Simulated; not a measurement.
Species: Rn2+. Configuration: [Xe] 4f14 5d(3/2: 4, 5/2: 5) 6s2 6p(1/2: 2, 3/2: 3) (not the ground configuration). Calculated with a radial shooting solver on a logarithmic mesh with Libxc functionals: Dirac Kohn-Sham, relativistic LDA (MacDonald-Vosko exchange, VWN5 correlation), spin-unpolarised, spherical densities, finite nucleus; Fermi nuclear charge, rms radius 5.6915 fm.

Unscreened Slater integrals over Kohn-Sham orbitals (cm^-1). Large and small components are both included.

integral          value
F0(6p3/2,6p3/2)   87615
F2(6p3/2,6p3/2)   47946
F0(6p3/2,6p1/2)   92113
G2(6p3/2,6p1/2)   48434
F0(6p3/2,6s1/2)   96743
G1(6p3/2,6s1/2)   57976
F0(6p3/2,5d5/2)  107300
F2(6p3/2,5d5/2)   34711
G1(6p3/2,5d5/2)   11049
G3(6p3/2,5d5/2)   10237
F0(6p1/2,6p1/2)   97731
F0(6p1/2,6s1/2)  103680
G1(6p1/2,6s1/2)   70432
F0(6p1/2,5d5/2)  117870
G3(6p1/2,5d5/2)   15304
F0(6s1/2,6s1/2)  111240
F0(6s1/2,5d5/2)  130800
G2(6s1/2,5d5/2)   25497
F0(5d5/2,5d5/2)  184050
F2(5d5/2,5d5/2)   97288
F4(5d5/2,5d5/2)   65762

Cost: the run behind this took 0.15 s on one thread (processor not recorded).
